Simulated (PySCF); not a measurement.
Harmonic spectrum computed at PBE0 in the def2-TZVP basis family (core potentials from Rb on, PySCF, no spin–orbit coupling):

```tsv
ω (cm⁻¹)	IR (km/mol)
221	2.1
377	98.4
1301	159
```

Task: Which molecule gave it? In each, all ligands are bound to the one heavy central atom.
A. IOI (singlet)
B. InOI (singlet)
C. BOI (singlet)
D. POI (singlet)

Result: D. It has Cs symmetry with P–I 2.469 Å, P–O 1.463 Å.

Cost: 4 timed runs behind this (inputs of 3 atoms) took 25 s to 2.1 min of wall time each, on 2 to 4 threads (processor not recorded).
